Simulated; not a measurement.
Calculated with an electronic-structure code (gas phase, PBE0-D4/def2-TZVP geometries, no zero-point term in ΔE). CBS: MP2 limit from def2 TZ/QZ plus the TZ coupled-cluster correction, frozen cores. Functionals use def2-TZVPP. B3LYP here is the variant with VWN-RPA as its local correlation; programs differ in this. One conformer a species, not always the lowest.

Consider the redistribution: `BC[SiH2][SiH3]` + `CB(O)[SiH3]` → `[SiH3][SiH2][SiH3]` + `BCB(C)O`.

| level | ΔE (kJ/mol) | difference from CCSD(T)/CBS |
| --- | --- | --- |
| PBE-D4 | -38.6 | -1.5 |
| revPBE-D4 | -38.1 | -1.0 |
| r2SCAN-D4 | -40.3 | -3.2 |
| PBE0-D4 | -40.3 | -3.2 |
| r2SCAN0-D4 | -41.1 | -4.0 |
| ωB97M-V | -35.9 | 1.2 |
| B3LYP | -38.5 | -1.4 |
| BHLYP | -39.7 | -2.6 |
| SCS-MP2/def2-TZVPP | -35.4 | 1.7 |
| HF/def2-QZVPP | -40.9 | -3.8 |
| CCSD(T)/CBS | -37.1 | 0 |

Largest T1 diagnostic among the species: 0.013.

In def2-TZVPP, CCSD(T) changes the Hartree–Fock value by +3.7 kJ/mol (the triples alone add +0.8 kJ/mol) and MP2 changes it by +4.6 kJ/mol. Leaving LDA and LC-ωPBE aside and taking each functional with its dispersion term where it has one, the values, not all of them listed here, spread over 7.9 kJ/mol, from B97M-V to BLYP-D4. At CCSD(T), def2-SVP lies −8.1 kJ/mol from the extrapolated value and def2-TZVPP −0.4 kJ/mol.

CCSD(T)/CBS has its own doubt, a few kJ/mol and more with outer-core shells, so smaller differences from it don't rank the levels.

Wall times of runs on species here (11 to 13 atoms): revPBE-D4/def2-TZVPP single point (4 runs), 0.9 to 2.8 s each; PBE0-D4/def2-TZVPP single point (4 runs), 1.4 to 3.8 s each; wB97M-V/def2-TZVPP single point (4 runs), 4.3 to 16 s each; PBE0-D4/def2-TZVP vibrational analysis (4 runs), 52 s to 3.1 min each. They ran on 2 to 4 threads of various Arm Neoverse and Intel Xeon processors. The hosts were shared, so the times are rough. The program was a development build.
